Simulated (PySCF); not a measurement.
## Static response to an electric field

Zr(C5H4B(OH)2)Cl3, C₅H₆BCl₃O₂Zr (singlet state).
Structure used (PBE0-D3(BJ)/def2-SVP), in Å, numbered top down from 1:
```xyz
18
C5H6BCl3O2Zr angstrom
Zr    -0.0142    0.8714   -1.4632
C      0.0036   -0.3251    0.6945
B      0.2045   -1.8726    0.5748
O      1.4642   -2.3091    0.3034
O     -0.8918   -2.6559    0.7487
C     -1.2425    0.3672    0.6401
C     -0.9938    1.7550    0.6722
C      0.4122    1.9428    0.7515
C      1.0211    0.6677    0.7755
H      1.5748   -3.2591    0.2082
H     -0.7659   -3.5949    0.5855
H     -2.2165   -0.1141    0.5515
H     -1.7400    2.5466    0.6196
H      0.9268    2.9039    0.7734
H      2.0908    0.4668    0.8130
Cl     2.2028    0.8860   -2.2585
Cl    -1.0479    2.7433   -2.4530
Cl    -1.0447   -1.0028   -2.4595
```

Level: B3LYP/def2-SVPD (PySCF), static field, nuclei fixed, core orbitals frozen in the response. The polarisability tensor in these axes (au):

```
x   148.05  -2.28  -0.47
y    -2.28 167.91  -6.28
z    -0.47  -6.28 145.98
```

Q: Give the principal values, the mean and the anisotropy Δα = √{½[(α1 − α2)² + (α2 − α3)² + (α1 − α3)²]}.

A: Principal values 144.02, 148.13 and 169.78 au; mean 153.98 au = 22.82 Å³ = 25.39 × 10⁻⁴⁰ C²·m²/J; Δα = 23.97 au (16 % of the mean).

Q: What is the dipole moment, and where does it point?

A: (0.08, -2.61, 3.98) D, 4.76 D in size, pointing from the negative to the positive side. Measured along this direction, the outermost atoms are Cl17 at the negative end and H11 at the positive end.

Q: In TDDFT the mean static polarisability is Σ f/ω² over all singlet excitations (ω in hartree). How much of it do the 10 lowest give? Their energies (eV) and oscillator strengths: 4.28, 0.0026; 4.32, 0.0157; 4.48, 0.0231; 4.52, 0.0137; 4.71, 0.0225; 4.76, 0.0259; 5.31, 0.0270; 5.43, 0.0231; 5.56, 0.0004; 5.60, 0.0019.

A: They add up to 5.02 au, 3.3 % of the 153.98 au; the largest single term is 0.85 au, from the state at 4.48 eV. Terms in order: 0.11, 0.62, 0.85, 0.49, 0.75, 0.85, 0.71, 0.58, 0.01, 0.05 au. Higher excitations give the rest. The strengths listed sum to 0.156.

Q: Along which axes do the principal values lie, and how far do the nuclei extend along each?

A: Largest value along (-0.10, 0.96, -0.25), where the nuclei span 6.90 Å; middle along (0.96, 0.02, -0.28), 5.05 Å; least along (0.26, 0.27, 0.93), 4.56 Å. The response follows the extents in order.

Q: What depolarisation ratio follows for Rayleigh scattering of linearly polarised light, taking the static tensor?

A: ρ = 3Δα²/(45ᾱ² + 4Δα²) = 1723.0/(1066923 + 2297.3) = 0.00161.

Geometry: PBE0-D3(BJ)/def2-SVP; no solvent, vibrations or thermal averaging. Atoms past krypton carry effective core potentials; spin–orbit coupling is left out.

These values come from a run that also computed excited states. On one thread of an Arm Neoverse V1, on a shared host, this took 4.0 min of wall time (with the writing of density and orbital grids) and 1.6 GiB of memory at its peak.
